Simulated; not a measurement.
The astatine ion At2+, 83 electrons, occupied as [Xe] 4f13 5d9 6s2 6p5 (not the ground configuration). All-electron calculation, scalar-relativistic Kohn-Sham, r2SCAN, spin-unpolarised, spherical densities, finite nucleus; meta-GGA in the generalised Kohn-Sham scheme; Fermi nuclear charge, rms radius 5.5391 fm. Program: a radial shooting solver on a logarithmic mesh with Libxc functionals.

X-ray form factor f0, the Fourier transform of the density (f0(0) = 83):

sin(theta)/lambda (1/angstrom),f0 (electrons)
0.05,81.948
0.1,79.099
0.15,75.176
0.2,70.921
0.25,66.815
0.3,63.044
0.4,56.448
0.5,50.747
0.6,45.755
0.8,37.735
1,31.692
1.25,25.780
1.5,21.262
2,15.865

Cost: the run behind this took 0.16 s of wall time on one thread (processor not recorded).
